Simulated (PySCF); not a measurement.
PySCF input (MN15/def2-TZVPD):

```python
from pyscf import gto, scf, dft

mol = gto.M(
    atom='''
    C    -0.74598462    0.07954784    0.23255547
    F     0.73298763   -0.10811036   -0.07052530
    H    -0.92133566    1.08748682   -0.22113066
    H    -1.19964527   -0.59178060   -0.53947446
    ''',
    basis='def2-tzvpd',
    charge=-1,
    spin=0,
    verbose=4,
)

mf = dft.RKS(mol, xc='mn15').density_fit(auxbasis='def2-universal-jkfit')
mf.grids.level = 4
mf.conv_tol = 1e-9
mf.max_cycle = 100
mf.max_memory = 1500
mf.kernel()
if not mf.converged:
    mf = mf.newton()
    mf.kernel(mf.make_rdm1())
mf.analyze()
```

Output:

```
PySCF version 2.14.0

[INPUT] verbose = 4
[INPUT] num. atoms = 4
[INPUT] num. electrons = 18
[INPUT] charge = -1
[INPUT] spin (= nelec alpha-beta = 2S) = 0
[INPUT] symmetry False subgroup None
[INPUT] Mole.unit = angstrom
[INPUT] Symbol           X                Y                Z      unit          X                Y                Z       unit  Magmom
[INPUT]  1 C     -0.745984620000   0.079547840000   0.232555470000 AA   -1.409706624938   0.150323631401   0.439466147070 Bohr   0.0
[INPUT]  2 F      0.732987630000  -0.108110360000  -0.070525300000 AA    1.385145873394  -0.204298971628  -0.133273501853 Bohr   0.0
[INPUT]  3 H     -0.921335660000   1.087486820000  -0.221130660000 AA   -1.741072066195   2.055052253874  -0.417876385144 Bohr   0.0
[INPUT]  4 H     -1.199645270000  -0.591780600000  -0.539474460000 AA   -2.267001006930  -1.118303259831  -1.019458980598 Bohr   0.0

nuclear repulsion = 29.4168855570226
number of shells = 37
number of NR pGTOs = 129
number of NR cGTOs = 95
basis = def2-tzvpd
ecp = {}

******** <class 'pyscf.df.df_jk.DFRKS'> ********
method = DFRKS
initial guess = minao
damping factor = 0
level_shift factor = 0
DIIS = <class 'pyscf.scf.diis.CDIIS'>
diis_start_cycle = 1
diis_space = 8
diis_damp = 0
SCF conv_tol = 1e-09
SCF conv_tol_grad = None
SCF max_cycles = 100
direct_scf = False
XC library pyscf.dft.libxc version 7.1.2
    S. Lehtola, C. Steigemann, M. J. T. Oliveira, and M. A. L. Marques,  SoftwareX 7, 1–5 (2018)
XC functionals = mn15
    H. S. Yu, X. He, S. L. Li, and D. G. Truhlar,  Chem. Sci. 7, 5032–5051 (2016)
    H. S. Yu, X. He, S. L. Li, and D. G. Truhlar,  Chem. Sci. 7, 5032–5051 (2016)
radial grids:
    Treutler-Ahlrichs [JCP 102, 346 (1995); DOI:10.1063/1.469408] (M4) radial grids

becke partition: Becke, JCP 88, 2547 (1988); DOI:10.1063/1.454033
pruning grids: <function nwchem_prune>
grids dens level: 4
symmetrized grids: False
atomic radii adjust function: <function treutler_atomic_radii_adjust>
small_rho_cutoff = 0
Set gradient conv threshold to 3.16228e-05
Initial guess from minao.
tot grids = 88864
******** <class 'pyscf.df.df.DF'> ********
auxbasis = def2-universal-jkfit
init E= -138.791095548923
  HOMO = -0.215624652396023  LUMO = 0.00416871715562905  gap/eV = 5.98088
cycle= 1 E= -138.919547762841  delta_E= -0.128  |g|= 0.618  |ddm|= 1.35
  HOMO = 0.118493081193193  LUMO = 0.243342296852045  gap/eV = 3.39732
cycle= 2 E= -138.853635628903  delta_E= 0.0659  |g|= 0.988  |ddm|= 4.31
  HOMO = 0.0453262699154209  LUMO = 0.231747622557304  gap/eV = 5.07278
cycle= 3 E= -139.000129372159  delta_E= -0.146  |g|= 0.0736  |ddm|= 1.65
  HOMO = 0.018525974813322  LUMO = 0.225677959247665  gap/eV = 5.63689
cycle= 4 E= -139.001068392313  delta_E= -0.000939  |g|= 0.0475  |ddm|= 0.253
  HOMO = 0.0229832874895912  LUMO = 0.225068288469433  gap/eV = 5.49901
cycle= 5 E= -139.00161384796  delta_E= -0.000545  |g|= 0.0112  |ddm|= 0.608
  HOMO = 0.0198927725850702  LUMO = 0.22329373330777  gap/eV = 5.53482
cycle= 6 E= -139.001663640738  delta_E= -4.98e-05  |g|= 0.00223  |ddm|= 0.271
  HOMO = 0.0193753311407718  LUMO = 0.222714246304523  gap/eV = 5.53313
cycle= 7 E= -139.001669332058  delta_E= -5.69e-06  |g|= 0.000621  |ddm|= 0.109
  HOMO = 0.0192759561228577  LUMO = 0.222582186705669  gap/eV = 5.53224
cycle= 8 E= -139.00167015498  delta_E= -8.23e-07  |g|= 0.000151  |ddm|= 0.0299
  HOMO = 0.0192627063924  LUMO = 0.222585745566256  gap/eV = 5.53270
cycle= 9 E= -139.001670217659  delta_E= -6.27e-08  |g|= 5.05e-05  |ddm|= 0.0097
  HOMO = 0.0192618099287714  LUMO = 0.222593548223333  gap/eV = 5.53294
cycle= 10 E= -139.00167022274  delta_E= -5.08e-09  |g|= 1.44e-05  |ddm|= 0.00351
  HOMO = 0.0192636834627642  LUMO = 0.222596071596918  gap/eV = 5.53296
cycle= 11 E= -139.001670222966  delta_E= -2.26e-10  |g|= 3.62e-06  |ddm|= 0.000825
  HOMO = 0.0192635802985528  LUMO = 0.222596150071027  gap/eV = 5.53296
Extra cycle  E= -139.001670222977  delta_E= -1.12e-11  |g|= 3.49e-06  |ddm|= 4.88e-05
converged SCF energy = -139.001670222977
**** SCF Summaries ****
Total Energy =                        -139.001670222976969
Nuclear Repulsion Energy =              29.416885557022567
One-electron Energy =                 -255.034162648158286
Two-electron Energy =                   86.615606868158750
Two-electron Coulomb Energy =          103.229538377349996
DFT Exchange-Correlation Energy =      -16.613931509191254
HOMO-LUMO gap [eV] =                     5.532961046517378
**** MO energy ****
MO #1   energy= -23.9883375834291  occ= 2
MO #2   energy= -9.81625013731723  occ= 2
MO #3   energy= -0.920709115078548 occ= 2
MO #4   energy= -0.431394844165823 occ= 2
MO #5   energy= -0.234961191293655 occ= 2
MO #6   energy= -0.233206474898038 occ= 2
MO #7   energy= -0.196869265940247 occ= 2
MO #8   energy= -0.119703288694925 occ= 2
MO #9   energy= 0.0192635802985528 occ= 2
MO #10  energy= 0.222596150071027  occ= 0
MO #11  energy= 0.263107886475108  occ= 0
MO #12  energy= 0.288260826470691  occ= 0
MO #13  energy= 0.29980501455417   occ= 0
MO #14  energy= 0.314501065899956  occ= 0
MO #15  energy= 0.330735951323696  occ= 0
MO #16  energy= 0.36906635010101   occ= 0
MO #17  energy= 0.384531441101862  occ= 0
MO #18  energy= 0.394047504680085  occ= 0
MO #19  energy= 0.455347654763127  occ= 0
MO #20  energy= 0.477865559011039  occ= 0
MO #21  energy= 0.486371901367384  occ= 0
MO #22  energy= 0.503807166426464  occ= 0
MO #23  energy= 0.512935688336166  occ= 0
MO #24  energy= 0.528530877161249  occ= 0
MO #25  energy= 0.536722248869321  occ= 0
MO #26  energy= 0.550647164613983  occ= 0
MO #27  energy= 0.565860344888127  occ= 0
MO #28  energy= 0.581789322650873  occ= 0
MO #29  energy= 0.690514358220323  occ= 0
MO #30  energy= 0.705892300282257  occ= 0
MO #31  energy= 0.727014144643481  occ= 0
MO #32  energy= 0.773778965027187  occ= 0
MO #33  energy= 0.844054873459481  occ= 0
MO #34  energy= 0.873944220918039  occ= 0
MO #35  energy= 0.888042473227765  occ= 0
MO #36  energy= 0.893735880432078  occ= 0
MO #37  energy= 0.941595794980382  occ= 0
MO #38  energy= 0.96560738060035   occ= 0
MO #39  energy= 0.975368498547279  occ= 0
MO #40  energy= 1.08068312241478   occ= 0
MO #41  energy= 1.10556989996079   occ= 0
MO #42  energy= 1.1742250671572    occ= 0
MO #43  energy= 1.31706336338917   occ= 0
MO #44  energy= 1.34071780003676   occ= 0
MO #45  energy= 1.37130461422545   occ= 0
MO #46  energy= 1.41748707294498   occ= 0
MO #47  energy= 1.44434204418364   occ= 0
MO #48  energy= 1.55358784537701   occ= 0
MO #49  energy= 1.86794327620743   occ= 0
MO #50  energy= 1.88883893955035   occ= 0
MO #51  energy= 1.99148648579455   occ= 0
MO #52  energy= 2.09976836704943   occ= 0
MO #53  energy= 2.11875007990208   occ= 0
MO #54  energy= 2.1582758166504    occ= 0
MO #55  energy= 2.3324748271016    occ= 0
MO #56  energy= 2.35165835614101   occ= 0
MO #57  energy= 2.44668671245351   occ= 0
MO #58  energy= 2.52199982809309   occ= 0
MO #59  energy= 2.55255874196382   occ= 0
MO #60  energy= 2.58784724219727   occ= 0
MO #61  energy= 2.66858511710895   occ= 0
MO #62  energy= 2.80174387104048   occ= 0
MO #63  energy= 2.89404652105631   occ= 0
MO #64  energy= 2.97591636563276   occ= 0
MO #65  energy= 2.98639252455173   occ= 0
MO #66  energy= 3.16242891029609   occ= 0
MO #67  energy= 3.26744828036262   occ= 0
MO #68  energy= 3.27740166755483   occ= 0
MO #69  energy= 3.32415561616565   occ= 0
MO #70  energy= 3.4181135128164    occ= 0
MO #71  energy= 3.46045845855321   occ= 0
MO #72  energy= 3.52250915067488   occ= 0
MO #73  energy= 3.57065850796536   occ= 0
MO #74  energy= 3.6412276858895    occ= 0
MO #75  energy= 3.73762861301888   occ= 0
MO #76  energy= 3.83988158035582   occ= 0
MO #77  energy= 3.93446636749315   occ= 0
MO #78  energy= 4.29485158053006   occ= 0
MO #79  energy= 4.39236907045543   occ= 0
MO #80  energy= 4.40307086613311   occ= 0
MO #81  energy= 5.14793073010568   occ= 0
MO #82  energy= 7.05222343616191   occ= 0
MO #83  energy= 7.05280549351322   occ= 0
MO #84  energy= 7.06858823438374   occ= 0
MO #85  energy= 7.09775450997336   occ= 0
MO #86  energy= 7.27796186202914   occ= 0
MO #87  energy= 7.28296854230253   occ= 0
MO #88  energy= 7.36858725031422   occ= 0
MO #89  energy= 8.58225542955303   occ= 0
MO #90  energy= 8.60571940722302   occ= 0
MO #91  energy= 8.74010970080561   occ= 0
MO #92  energy= 8.75166907093616   occ= 0
MO #93  energy= 9.24122531711566   occ= 0
MO #94  energy= 21.486078629428    occ= 0
MO #95  energy= 55.2076257953552   occ= 0
 ** Mulliken pop on meta-lowdin orthogonal AOs  **
 ** Mulliken pop  **
pop of  0 C 1s            1.99977
pop of  0 C 2s            1.31935
pop of  0 C 3s            0.01516
pop of  0 C 4s            0.00400
pop of  0 C 5s            0.00244
pop of  0 C 6s            0.00116
pop of  0 C 2px           0.55851
pop of  0 C 2py           1.03147
pop of  0 C 2pz           1.52151
pop of  0 C 3px           0.00404
pop of  0 C 3py           0.00234
pop of  0 C 3pz           0.02263
pop of  0 C 4px           0.00028
pop of  0 C 4py           0.00145
pop of  0 C 4pz           0.00799
pop of  0 C 3dxy          0.00247
pop of  0 C 3dyz          0.00260
pop of  0 C 3dz^2         0.00238
pop of  0 C 3dxz          0.00458
pop of  0 C 3dx2-y2       0.00188
pop of  0 C 4dxy          0.00049
pop of  0 C 4dyz          0.00022
pop of  0 C 4dz^2         0.00019
pop of  0 C 4dxz          0.00284
pop of  0 C 4dx2-y2       0.00039
pop of  0 C 5dxy          0.00085
pop of  0 C 5dyz          0.00002
pop of  0 C 5dz^2         0.00058
pop of  0 C 5dxz          0.00451
pop of  0 C 5dx2-y2       0.00052
pop of  0 C 4f-3          0.00017
pop of  0 C 4f-2          0.00003
pop of  0 C 4f-1          0.00010
pop of  0 C 4f+0          0.00026
pop of  0 C 4f+1          0.00028
pop of  0 C 4f+2          0.00010
pop of  0 C 4f+3          0.00022
pop of  1 F 1s            1.99987
pop of  1 F 2s            1.87920
pop of  1 F 3s            0.00560
pop of  1 F 4s            0.00132
pop of  1 F 5s            0.00093
pop of  1 F 6s            0.00071
pop of  1 F 2px           1.61842
pop of  1 F 2py           1.97247
pop of  1 F 2pz           1.96553
pop of  1 F 3px           0.00155
pop of  1 F 3py           0.00395
pop of  1 F 3pz           0.00300
pop of  1 F 4px           0.00017
pop of  1 F 4py           0.00012
pop of  1 F 4pz           0.00425
pop of  1 F 5px           0.00094
pop of  1 F 5py           0.00104
pop of  1 F 5pz           0.00583
pop of  1 F 3dxy          0.00043
pop of  1 F 3dyz          0.00002
pop of  1 F 3dz^2         0.00044
pop of  1 F 3dxz          0.00065
pop of  1 F 3dx2-y2       0.00117
pop of  1 F 4dxy          0.00006
pop of  1 F 4dyz          0.00004
pop of  1 F 4dz^2         0.00016
pop of  1 F 4dxz          0.00035
pop of  1 F 4dx2-y2       0.00026
pop of  1 F 5dxy          0.00021
pop of  1 F 5dyz          0.00006
pop of  1 F 5dz^2         0.00023
pop of  1 F 5dxz          0.00074
pop of  1 F 5dx2-y2       0.00036
pop of  1 F 4f-3          0.00004
pop of  1 F 4f-2          0.00001
pop of  1 F 4f-1          0.00000
pop of  1 F 4f+0          0.00002
pop of  1 F 4f+1          0.00004
pop of  1 F 4f+2          0.00003
pop of  1 F 4f+3          0.00006
pop of  2 H 1s            0.97310
pop of  2 H 2s            0.00324
pop of  2 H 3s            0.00169
pop of  2 H 2px           0.00043
pop of  2 H 2py           0.00051
pop of  2 H 2pz           0.01150
pop of  2 H 3px           0.00055
pop of  2 H 3py           0.00175
pop of  2 H 3pz           0.01321
pop of  3 H 1s            0.97310
pop of  3 H 2s            0.00324
pop of  3 H 3s            0.00169
pop of  3 H 2px           0.00052
pop of  3 H 2py           0.00091
pop of  3 H 2pz           0.01101
pop of  3 H 3px           0.00075
pop of  3 H 3py           0.00054
pop of  3 H 3pz           0.01422
 ** Mulliken atomic charges  **
charge of    0C =     -0.51778
charge of    1F =     -0.47025
charge of    2H =     -0.00599
charge of    3H =     -0.00598

WARN: System has nonzero charge -1; the dipole moment is origin-dependent.
Location of origin: [0. 0. 0.]

Dipole moment(X, Y, Z, Debye):  1.58312,  0.12640, -2.05080
```
